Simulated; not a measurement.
Reactions of `C[O][GeH2][Br]`.

Program: an electronic-structure code. Geometries: PBE0-D4/def2-TZVP. ΔE: electronic, gas phase. CBS: MP2 limit from def2 TZ/QZ plus the TZ coupled-cluster correction, frozen cores. This one scheme is used for every species, atoms too. For atomizations the MP2-based limit and the directly extrapolated one differ by several kJ/mol either way, and by 10 to 25 for some Ge, Se and Sn compounds, so smaller differences from it don't rank the levels. DFT in def2-TZVPP. Open shells (•) are unrestricted, without spin–orbit coupling. Spin–orbit coupling would lower the free atoms: a little for C, O; clearly for Br, Ge. Bonds to Br, Ge are less sure, by a few kJ/mol each and by 10 to 20 or more in all where they break to atoms, as the def2 sets lack core-valence functions. Scalar relativity is left out up to krypton. One conformer a species, not always the lowest.

```csv
reaction,ωB97X-V (eV),CCSD(T)/CBS(def2) (eV)
`C[O][GeH2][Br]` + CH₃OH → `C[O][GeH2][O]C` + HBr,0.38,0.39
`C[O][GeH2][Br]` → `[GeH2][Br]`• + `C[O]`•,3.95,4.16
`C[O][GeH2][Br]` → HBr + `C[O][GeH]`,1.93,1.84
`C[O][GeH2][Br]` + H₂O → `[OH][GeH2][Br]` + CH₃OH,-0.08,-0.03
`C[O][GeH2][Br]` → Br• + C• + Ge• + 5 H• + O•,30.48,30.53
`C[O][GeH2][Br]` + HCl → `[Cl][GeH2][Br]` + CH₃OH,-0.47,-0.45
`C[O][GeH2][Br]` + H₂ → `[GeH3][Br]` + CH₃OH,0.06,0.08
`C[O][GeH2][Br]` + HCl → `C[O][GeH2][Cl]` + HBr,0.06,0.08
`C[O][GeH2][Br]` + H₂S → `C[O][GeH2][SH]` + HBr,0.27,0.25
`C[O][GeH2][Br]` → `[CH2]` (triplet) + `[OH][GeH2][Br]`,4.00,3.85
```

Largest T1 diagnostic: 0.019, for `C[O]`•.

Wall-clock times of runs on species here (2 to 13 atoms): PBE0-D4/def2-TZVPP single point (17 runs), 0.05 to 7.5 s each; PBE0-D4/def2-TZVP vibrational analysis (16 runs), 0.15 s to 7.5 min each. They ran on 2 to 4 threads of various AMD EPYC and Arm Neoverse processors (where recorded). Some hosts were shared, so the times are rough. The program was a development build.
